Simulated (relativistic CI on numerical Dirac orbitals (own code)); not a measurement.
Crystal-field levels of Sg5+, 6d

Calculated by Dirac-Coulomb-Breit CI, KLI orbitals optimised for each configuration, model QED, valence Slater integrals scaled by 0.8, one configuration in a parametric crystal field (own radial code).

Field parameters in Wybourne normalisation: Oh B⁴₀ = 21Dq, B⁴₄ = √(5/14) B⁴₀. The field is a parameter set, without covalency.

S is read from ⟨S²⟩ = S(S + 1).

Levels (cm⁻¹, degeneracy): 0 (4), 10880 (2), 27167 (4).

Q: Which field gives this pattern?
A. Oh, 10Dq = 29000 cm⁻¹
B. Oh, 10Dq = 37950 cm⁻¹
C. Oh, 10Dq = 11150 cm⁻¹
D. Oh, 10Dq = 20100 cm⁻¹

A: D. Oh, 10Dq = 20100 cm⁻¹, ground level with S = 0.50.
